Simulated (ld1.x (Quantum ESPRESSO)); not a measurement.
Plane-wave convergence, ultrasoft potential for Pb (Z = 82)

ld1.x (Quantum ESPRESSO) 7.5 input, shortened:

```
&input
   title='Pb', zed=82., rel=2, dft='PBE', iswitch=3,
   config='[Xe] 4f14 5d10 6s2 6p2', rel_dist='average'
 /
 &inputp
   pseudotype=3, tm=.true., lloc=-1, rcloc=1.80,
   nlcc=.true., new_core_ps=.true., rcore=0.90
 /
6
6S  1  0   2.00   0.00  1.80  2.15  0.0
6S  1  0   0.00   2.60  1.80  2.15  0.0
6P  2  1   2.00   0.00  1.80  2.25  0.0
6P  2  1   0.00   1.05  1.80  2.25  0.0
5D  3  2  10.00   0.00  1.50  1.60  0.0
5D  3  2   0.00  -1.15  1.50  1.60  0.0
 &test
   configts(1)='5d10 6s2 6p2'
 /
```

Open shells are filled in proportion to 2j + 1 (rel_dist='average').

The pseudo-atom Hamiltonian at the reference potential is diagonalised in spherical Bessel functions j_l(qr) that vanish at 20 bohr, with q² up to the cutoff. All-electron valence levels (Ry): 6s -0.8810, 6p1/2 -0.3367, 6p3/2 -0.2292, 5d3/2 -1.6642, 5d5/2 -1.4744.

Task: How do the lowest levels (Ry) of each channel move with the cutoff, and are there ghosts?

Result:

```csv
cutoff (Ry),s #1,s #2,s #3,p1/2 #1,p3/2 #1,p3/2 #2,d3/2 #1,d3/2 #2,d5/2 #1,f #1,f #2,Σ f·Δε (mRy)
8,-0.8804,-0.0423,0.0671,-0.3365,-0.2280,0.0231,-0.2100,0.0529,-0.1716,0.1014,0.2200,13636.4
15,-0.8810,-0.0425,0.0669,-0.3366,-0.2291,0.0229,-0.9128,0.0461,-0.7704,0.1014,0.2200,7231.8
30,-0.9450,-0.8793,-0.0425,-0.3367,-0.2292,0.0229,-1.6123,0.0436,-1.4317,0.1014,0.2200,466.7
45,-1.1234,-0.8805,-0.0425,-0.3367,-0.2292,0.0229,-1.6631,0.0434,-1.4735,0.1014,0.2200,10.2
70,-1.1313,-0.8805,-0.0425,-0.3367,-0.2292,0.0229,-1.6641,0.0434,-1.4743,0.1014,0.2200,1.4
100,-1.1314,-0.8805,-0.0425,-0.3367,-0.2292,0.0229,-1.6642,0.0434,-1.4744,0.1014,0.2200,0.5
400,-1.1314,-0.8805,-0.0425,-0.3367,-0.2292,0.0229,-1.6643,0.0434,-1.4745,0.1014,0.2200,0.0
```

Result: ghost state, extra bound levels that the all-electron valence spectrum of the same l lacks: s at -15.4 eV (a true bound ghost makes a file unfit for plane-wave use); 10 mRy is reached at 50 Ry and 1 mRy at 80 Ry.

Test run stopped at test 1 of 7 (negative rho).

Time and hardware: the calculation behind this took 1.2 s of wall time on one thread (processor not recorded).
